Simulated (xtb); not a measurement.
xtb input:

```bash
xtb mol.xyz --gfn 1 --sp --chrg 0 --uhf 0
```
mol.xyz:
```
2

B     -0.00000000    -0.00000000    -0.81316170
F      0.00000000     0.00000000     0.45175650
```

Problem. Predict the final energy.

Solution. -6.50254 Eh (GFN1-xTB).
